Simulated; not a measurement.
The numbers below are computed, except where a source is named.
The potassium ion K2+, configuration [Ne] 3s2 3p5 (the NIST ground configuration).

Code: a radial shooting solver on a logarithmic mesh with Libxc functionals. Model: Dirac Kohn-Sham, BP86, spin-unpolarised, spherical densities, finite nucleus; open shells fill j = l - 1/2 first; Fermi nuclear charge, rms radius 3.4349 fm.

Energy parts (eV):
total: -16354.867
kinetic: 16469.877
electron-nucleus: -38563.233
Hartree: 6636.935
exchange-correlation: -898.446

Orbitals (lengths in bohr, moments of r in powers of bohr; <r^-3> diverges for s and p1/2):
| orbital | occ. | eigenvalue (eV) | <r> | <r^-3> | small-component weight |
|---|---|---|---|---|---|
| 1s1/2 | 2 | -3547.382 | 0.08103 | - | 4.60e-03 |
| 2s1/2 | 2 | -376.9093 | 0.3873 | - | 7.56e-04 |
| 2p1/2 | 2 | -305.6023 | 0.3486 | - | 7.35e-04 |
| 2p3/2 | 4 | -302.7036 | 0.3510 | 153.1 | 7.29e-04 |
| 3s1/2 | 2 | -56.3824 | 1.233 | - | 1.44e-04 |
| 3p1/2 | 2 | -39.4740 | 1.348 | - | 1.20e-04 |
| 3p3/2 | 3 | -39.1753 | 1.355 | 15.89 | 1.19e-04 |
| 3d3/2 | 0 | -15.3863 | 1.836 | 0.9344 | 6.26e-05 |
| 3d5/2 | 0 | -15.3689 | 1.838 | 0.9283 | 6.24e-05 |

The highest occupied level is 3p3/2 at -39.175 eV. The electron density at the nucleus is 5198 e/bohr^3.

Run on one thread of a shared host, so times are rough (Arm Neoverse V2): 0.07 s of CPU time, 0.07 s wall, 15 iterations on 2198 mesh points.
